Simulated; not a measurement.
Program: an electronic-structure code. Geometries: PBE0-D4/def2-TZVP. ΔE: electronic, gas phase. CCSD(T)/CBS is the MP2 limit (def2-TZVPP, def2-QZVPP) plus CCSD(T) − MP2 in def2-TZVPP, frozen cores. Functionals use def2-TZVPP. B3LYP here is the variant with VWN-RPA as its local correlation; programs differ in this. Scalar relativity is left out up to krypton. One conformer a species, not always the lowest.

Consider the ligand exchange at the Si–S bond: `C[SiH2]S[SiH](C)Cl` + `[NH2][ZnH]` → `C[SiH2][NH][ZnH]` + `C[SiH](S)Cl`.

**Question.** Is it downhill or uphill in electronic energy at CCSD(T)/CBS, and by how much? (An estimate is asked.)

**Answer.** Computed: Uphill: ΔE = +4.7 kJ/mol.

**Question.** What do these levels give: PBE-D4, PBE0-D4, ωB97X-V, ωB97M-V, B2PLYP, r2SCAN, B3LYP, CCSD/def2-TZVPP, CCSD(T)/def2-TZVPP, SCS-MP2/def2-QZVPP, HF/CBS(def2), CCSD/CBS(def2)? (Best estimate.)

**Answer.** Computed: PBE-D4 14.2, PBE0-D4 11.3, ωB97X-V 4.1, ωB97M-V 4.6, B2PLYP -1.4, r2SCAN 4.0, B3LYP -3.7, CCSD/def2-TZVPP -3.8, CCSD(T)/def2-TZVPP -0.8, SCS-MP2/def2-QZVPP 1.6, HF/CBS(def2) -15.1, CCSD/CBS(def2) 1.6 kJ/mol.

Largest T1 diagnostic among the species: 0.016.

The D4 term adds +8.8 kJ/mol with B3LYP and +5.3 kJ/mol with PBE0; it sums over pairs of atoms, weighted by their polarisabilities, and B3LYP, whose exchange is more repulsive, gets the larger term. In def2-TZVPP, CCSD(T) changes the Hartree–Fock value by +13.2 kJ/mol (the triples alone add +3.0 kJ/mol) and MP2 by +18.7 kJ/mol.

Wall-clock times of runs on species here (5 to 15 atoms): PBE-D4/def2-TZVPP single point (4 runs), 1.3 to 5.5 s each on 2 to 4 threads, plus one NVIDIA H100 GPU for one of the runs; PBE0-D4/def2-TZVP vibrational analysis (3 runs), 24 s to 2.6 min each on 2 to 4 threads. They ran on AMD EPYC 7R13 or Intel Xeon Platinum 8488C (where recorded). Some hosts and some GPUs were shared, so the times are rough. The program was a development build.
